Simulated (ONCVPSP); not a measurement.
# Debugging a pseudopotential input (aluminium (Al), ONCVPSP 4.0.1)

Command:

```bash
oncvpsp.x < Al.dat > Al.out
```

Input:

```
# ATOM AND REFERENCE CONFIGURATION
# atsym  z   nc   nv     iexc    psfile
  Al 13.00    3    2        4      cpi
#
#   n    l    f
    1    0    2.00
    2    0    2.00
    2    1    6.00
    3    0    2.00
    3    1    0.50
#
# PSEUDOPOTENTIAL AND OPTIMIZATION
# lmax
    1
#
#   l,   rc,      ep,       ncon, nbas, qcut
    0    1.55    0.00    4    7    4.10
    1    2.85    0.00    4    8    3.20
#
# LOCAL POTENTIAL
# lloc, lpopt,  rc(5),   dvloc0
    4    5    1.10    0.00
#
# VANDERBILT-KLEINMAN-BYLANDER PROJECTORs
# l, nproj, debl
    0    1    2.30
    1    3    3.00
#
# MODEL CORE CHARGE
# icmod, fcfact, rcfact
    0    0.00    0.00
#
# LOG DERIVATIVE ANALYSIS
# epsh1, epsh2, depsh
   -2.00    5.00    0.02
#
# OUTPUT GRID
# rlmax, drl
    6.00    0.01
#
# TEST CONFIGURATIONS
# ncnf
    4
# nvcnf
#   n    l    f
    2
    3    0    2.00
    3    1    1.00
#
    2
    3    0    2.00
    3    1    0.00
#
    2
    3    0    1.00
    3    1    0.00
#
    2
    3    0    0.00
    3    1    3.00
#
```

This is an input that runs to its end, with one change: psfile typed as cpi. The unchanged file is no sound one. Note: no bound ghost flagged; GHOST(+) flagged for s at 4.8 eV.

How does the run end?

The program refuses the input: "test_data: psfile must == psp8 or upf or both".

```
ONCVPSP  (Optimized Norm-Conservinng Vanderbilt PSeudopotential)
scalar-relativistic version 4.0.1

test_data: psfile must == psp8 or upf or both
ERROR: test_data found   1 ERROR; stopping
```
